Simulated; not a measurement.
Computed order of ionisation of livermorium. At each step one electron was removed from each of the four highest sub-shells of the ion before, moves of one valence electron (up to charge 6) and the configuration listed by NIST were tried, and the lowest configuration was kept. Level of theory: Dirac Kohn-Sham, PBE, spin-unpolarised, spherical densities, finite nucleus; Fermi nuclear charge, rms radius of each element as measured or else 0.836 A^(1/3) + 0.57 fm (a radial shooting solver on a logarithmic mesh with Libxc functionals). Sub-shells are occupied by j as written (lower j first in brackets).

species,lowest configuration found,margin to the next tried (eV),IE (eV)
Lv,"[Rn] 5f14 6d10 7s2 7p(1/2: 2, 3/2: 2)",-,6.609
Lv+,"[Rn] 5f14 6d10 7s2 7p(1/2: 2, 3/2: 1)",7.115,13.298
Lv2+,"[Rn] 5f14 6d10 7s2 7p(1/2: 2, 3/2: 0)",7.959,29.561
Lv3+,"[Rn] 5f14 6d10 7s2 7p(1/2: 1, 3/2: 0)",11.508,39.625
Lv4+,[Rn] 5f14 6d10 7s2,12.024,62.682
Lv5+,[Rn] 5f14 6d10 7s1,5.738,74.671
Lv6+,[Rn] 5f14 6d10,6.943,95.207
Lv7+,"[Rn] 5f14 6d(3/2: 4, 5/2: 5)",6.427,111.12
Lv8+,"[Rn] 5f14 6d(3/2: 4, 5/2: 4)",6.728,127.52
Lv9+,"[Rn] 5f14 6d(3/2: 4, 5/2: 3)",7.034,144.36
Lv10+,"[Rn] 5f14 6d(3/2: 4, 5/2: 2)",7.345,161.62
Lv11+,"[Rn] 5f14 6d(3/2: 4, 5/2: 1)",7.662,179.27
Lv12+,"[Rn] 5f14 6d(3/2: 4, 5/2: 0)",7.983,205.61
Lv13+,"[Rn] 5f14 6d(3/2: 3, 5/2: 0)",59.910,224.66

Spin polarisation and multiplet splitting are left out, so open shells lie too high by an amount that depends on their filling.

Time and hardware: 15 timed runs behind this took 0.26 to 5.7 s of wall time each (median 0.27 s), on one thread (processor not recorded).
